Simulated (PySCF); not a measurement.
CuI, singlet, geometry from GFN2-xTB (such geometries of metal compounds can be far from the true shape) (core potentials on I).

Here is a job for PySCF.
```python
from pyscf import gto, scf, dft

mol = gto.Mole()
mol.atom = '''
    Cu   -0.000000   -0.000000   -1.554080
    I     0.000000    0.000000    0.850346
'''
mol.basis = 'def2-svp'
mol.ecp = {'I': 'def2-svp'}
mol.charge = 0
mol.spin = 0
mol.verbose = 4
mol.build()

mf = dft.RKS(mol)
mf.xc = 'blyp'
mf.grids.atom_grid = (99, 590)
mf.grids.prune = None
mf.kernel()
```

Problem. What does this run give for the Mulliken (on the basis functions themselves) charges in atom order, number of basis functions, HOMO energy, HOMO-LUMO gap, total energy, nuclear repulsion energy?

Solution. 
The Mulliken (on the basis functions themselves) charges in atom order is Cu1 0.22, I2 -0.22, the number of basis functions is 57 and the HOMO energy comes out as -5.05 eV. The HOMO-LUMO gap is 1.61 eV. The total energy is -1938.0485 Eh and the nuclear repulsion energy is 159.5614 Eh.
